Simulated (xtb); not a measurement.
Here is a job for xtb.
```
$ xtb mol.xyz --gfn 2 --uhf 1 --gbsa acetonitrile --json

# file mol.xyz
12

N      3.12695017     0.17847810    -0.06050207
C      1.98232424     0.11014393    -0.03848908
C      0.57465005     0.00976876    -0.01214601
C     -0.02260068    -1.26470428    -0.05592038
C     -1.37978701    -1.30348574    -0.02793518
C     -2.20234233    -0.21683998     0.03854687
C     -1.60073616     1.04160324     0.08151083
C     -0.22394564     1.15050894     0.05622447
H      0.59319330    -2.14938652    -0.10886638
H     -3.27715040    -0.31144000     0.05785957
H     -2.21698202     1.92699796     0.13449851
H      0.24691311     2.12251269     0.08927376
```

**Question.** What does this run give for the dipole moment, partial charges in atom order, total energy?

**Answer.** 
The dipole moment is 4.60 D, the partial charges in atom order is N1 -0.27, C2 0.12, C3 0.02, C4 -0.01, C5 -0.05, C6 -0.01, C7 -0.02, C8 -0.03, H9 0.06, H10 0.07, H11 0.07, H12 0.06 and the total energy is -19.8054 Eh.
